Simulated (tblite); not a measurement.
Computed with GFN2-xTB (tblite): harmonic, unscaled wavenumbers at the GFN2-xTB geometry, gas phase. Against measured fundamentals such values can be off by several per cent, at times by over 20. Modes of hydrogen on phosphorus and silicon can be 10 to 20 % off. One conformer each. Thermal functions are those of the rigid rotor and harmonic oscillator, without mixing of conformers.

Question: Order these by their ideal-gas entropy at 200 K and 1 bar, highest first (cal/(mol K)).
A. `C#CC(=O)[C@H]([SiH3])CF`
B. `[SiH3]P`
C. `C=C[C@@H]1C[C@@H]1[C@@H]([SiH3])C[SiH3]`
D. `C#Cc1ncc(O[SiH3])o1`
E. `CN[C@H]1CC[S@](=O)CC1`

Answer: C (94.3), A (87.9), D (83.4), E (82.4), B (61.5).

```tsv
SMILES	atoms	mass (u)	symmetry number	modes under 300 cm⁻¹	ZPE (kcal/mol)	S translation (cal/(mol K))	S rotation	S vibration	S	Cp
C=C[C@@H]1C[C@@H]1[C@@H]([SiH3])C[SiH3]	25	156.08	1	10	123.2	39.1	29.4	25.9	94.3	36.3
C#CC(=O)[C@H]([SiH3])CF	15	130.03	1	8	61.8	38.5	28.0	21.4	87.9	28.8
C#Cc1ncc(O[SiH3])o1	14	139.01	1	5	52.9	38.7	28.4	16.3	83.4	26.6
CN[C@H]1CC[S@](=O)CC1	22	147.07	1	6	117.7	38.9	28.1	15.3	82.4	27.7
[SiH3]P	7	63.99	1	1	25.6	36.4	21.6	3.5	61.5	13.7
```

Entropies and Cp are for 200 K and 1 bar.

Run times: 3 of the runs behind this (GFN2-xTB harmonic vibrations; inputs of 14 to 25 atoms) needed 0.4 to 2.5 s of wall time each, on one thread of various Arm Neoverse and Intel Xeon processors. The hosts were shared, so the times are rough.
